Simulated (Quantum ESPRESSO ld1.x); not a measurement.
The run below uses ld1.x (Quantum ESPRESSO 7.5).

```
 &input
    atom='Am',
    iswitch=1,
    rel=1,
    lsd=1,
    dft='SLA-VWN',
    config='[Ar] 4s0 3d0',
    verbosity='high',
    prefix='ld1',
    max_out_wfc=37,
    file_charge='ld1.rho',
 /
```

It prints, in part:

```
     Program LD1 v.7.5 starts

     --------------------------- All-electron run ----------------------------

     scalar relativistic calculation

     atomic number is 95.00
     dft =SLA-VWN   lsd =1 sic =0 latt =0  beta=0.20 tr2=1.0E-14
     Exchange-correlation= SLA-VWN
                           (   1   2   0   0   0   0   0)
     mesh =2145 r(mesh) =  99.29777 a.u. xmin = -8.00 dx = 0.00800
     1 Ry =  13.60569312 eV, c = 137.03599908

     n l     nl                  e(Ry)          e(Ha)          e(eV)
     1 0     1S 1( 1.00)   -9732.740452351   -4866.370226175-132420.6798404
     2 0     2S 1( 1.00)   -2237.875170041   -1118.937585021 -30447.8428111
     2 1     2P 1( 3.00)   -1925.538574491    -962.769287245 -26198.2869410
     3 0     3S 1( 1.00)    -877.890878249    -438.945439125 -11944.3138849
     3 1     3P 1( 3.00)    -788.746006651    -394.373003325 -10731.4361185
     4 0     4S 1( 0.00)    -459.141677247    -229.570838623  -6246.9407606
     3 2     3D 1( 0.00)    -729.189739481    -364.594869741  -9921.1318238
     1 0     1S 2( 1.00)   -9732.740452351   -4866.370226175-132420.6798404
     2 0     2S 2( 1.00)   -2237.875170041   -1118.937585021 -30447.8428111
     2 1     2P 2( 3.00)   -1925.538574491    -962.769287245 -26198.2869410
     3 0     3S 2( 1.00)    -877.890878249    -438.945439125 -11944.3138849
     3 1     3P 2( 3.00)    -788.746006651    -394.373003325 -10731.4361185
     4 0     4S 2( 0.00)    -459.141677247    -229.570838623  -6246.9407606
     3 2     3D 2( 0.00)    -729.189739481    -364.594869741  -9921.1318238

     final scf error:  9.9E-15 reached in  17 iterations

     Etot =  -45910.740044 Ry,  -22955.370022 Ha, -624647.440093 eV
     Total magnetization:    0.00 Bohr mag.

     Ekin =   57362.748375 Ry,   28681.374188 Ha,  780459.951086 eV
     Encl = -106890.290077 Ry,  -53445.145039 Ha,-1454316.484617 eV
     Eh   =    4081.601817 Ry,    2040.800908 Ha,   55533.021772 eV
     Exc  =    -464.800160 Ry,    -232.400080 Ha,   -6323.928335 eV
```

Run on one thread of a shared host, so times are rough (Intel(R) Xeon(R) Processor @ 2.60GHz): 0.68 s of CPU time, 0.77 s wall, 17 iterations on 2145 mesh points.
